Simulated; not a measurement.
Initial-state core-level shifts of neutral seaborgium when its valence configuration changes from [Rn] 5f14 6d4 7s2. Calculated with a radial shooting solver on a logarithmic mesh with Libxc functionals: Dirac Kohn-Sham, LDA (Slater exchange, Perdew-Wang correlation), spin-unpolarised, spherical densities, finite nucleus; open shells fill j = l - 1/2 first; Fermi nuclear charge, rms radius 5.97 fm (estimated from 0.836 A^(1/3) + 0.57 fm). Shifts are changes of the shell-averaged eigenvalues in eV (positive: less bound); the change of the density at the nucleus, which sets a Mossbauer isomer shift, is in e/bohr^3, on a base of 2.043e+07.

valence,1s,4f,5s,6s,density at nucleus
5f14 6d4 7p2,-2.343,-2.327,-2.325,-2.309,-1198
5f13 6d4 7s1 7p2,-10.215,-11.220,-10.867,-7.796,+105
5f14 6d5 7s1,+0.725,+0.817,+0.824,+0.860,-702
5f13.5 6d5.5 7s1,-2.498,-2.852,-2.680,-1.151,-461
5f12 6d4 7s2 7p2,-18.662,-20.748,-19.954,-13.541,+1631
5f14 6d4 7s0.5 7p1.5,-1.791,-1.777,-1.776,-1.764,-881
5f13 6d4 7s1.5 7p1.5,-9.650,-10.656,-10.304,-7.239,+444
5f14 6d3 7p3,-5.988,-6.002,-6.003,-5.983,-1132
5f14 6d4 7s1 7p1,-1.218,-1.208,-1.207,-1.199,-575

Cost: 10 timed runs behind this needed 0.24 to 0.3 s of wall time each (median 0.28 s), on one thread (processor not recorded).
